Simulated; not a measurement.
Abridged output of a molecular run:

```
Functional definition: HF
  name "HF"
  cite "Fock, Z. Phys. 61, 126 (1930) doi:10.1007/BF01340294"
  parent pbe
  exchange = exact_x
  correlation = 0
1497 factors; integrals over basis functions are off by at most 1.1e-3 eV
mean field evaluation 1: about -6219.1883 eV, gradient 3.4e1 eV
mean field evaluation 2: about -6219.3562 eV, gradient 3.4e1 eV
mean field evaluation 4: about -6222.6182 eV, gradient 4.2e0 eV
mean field evaluation 8: about -6222.6750 eV, gradient 2.7e-1 eV
mean field -6222.67553725 eV, -228.6791081129 hartree, gradient 2.2e-6 eV, S^2 0.000000; 0 other end points of the search recorded, 0 dependent functions left out
5 core orbitals not correlated: weight in the atoms' cores, before any rotation towards them, 1.000 or more for the frozen orbitals, at most 0.000 for the correlated occupied ones
reference -6222.67553725 eV, -228.6791081129 hartree; 14, 14 occupied and 234, 234 virtual orbitals, 1497 factors
second order -21.55983745 eV of doubles, -0.00000000 eV of singles
cycle   1  -22.28512850 eV  change   -7.3e-1 eV  update   9.6e-2
cycle   2  -22.80101240 eV  change   -5.2e-1 eV  update   2.8e-2
cycle   3  -22.91071000 eV  change   -1.1e-1 eV  update   1.5e-2
cycle   4  -22.90258042 eV  change    8.1e-3 eV  update   4.0e-3
cycle   5  -22.89972040 eV  change    2.9e-3 eV  update   2.1e-3
cycle   6  -22.90013761 eV  change   -4.2e-4 eV  update   7.6e-4
cycle   7  -22.89987546 eV  change    2.6e-4 eV  update   3.5e-4
cycle   8  -22.89978891 eV  change    8.7e-5 eV  update   1.0e-4
cycle   9  -22.89984285 eV  change   -5.4e-5 eV  update   4.5e-5
cycle  10  -22.89985184 eV  change   -9.0e-6 eV  update   1.8e-5
perturbative correction -0.79845240 eV, -0.0293425845 hartree
Total energy: -6246.37384149 eV, -229.5500047306 hartree
```

Its atoms:

```xyz
12

B    -0.106    1.750    0.197
C    -0.287    0.454    1.014
F    -1.213    0.544    2.049
B    -0.485   -0.796    0.094
C     0.559   -1.222   -0.975
H    -0.823    2.687    0.377
H     0.760    1.793   -0.625
H     0.716    0.275    1.459
H    -1.494   -1.424    0.241
H     0.099   -1.110   -1.966
H     1.495   -0.661   -0.975
H     0.779   -2.291   -0.890
```

(1) Which basis set was used?
A. cc-pV(Q+d)Z
B. def2-SVPD
C. def2-TZVPP
D. def2-QZVPP

(2) Write the keys of the input that set method, charge and spin (a neutral closed shell needs none for the last two).

Answers

(1) C. It gives 253 functions.

(2) 
```yaml
correlation: {method: ccsd_t}
```

Wall-clock time of a run on this molecule (12 atoms): CCSD(T)/def2-TZVPP single point, 2.9 min. It ran on 4 threads of Arm Neoverse V1. The host was shared with other jobs. The program was a development build.
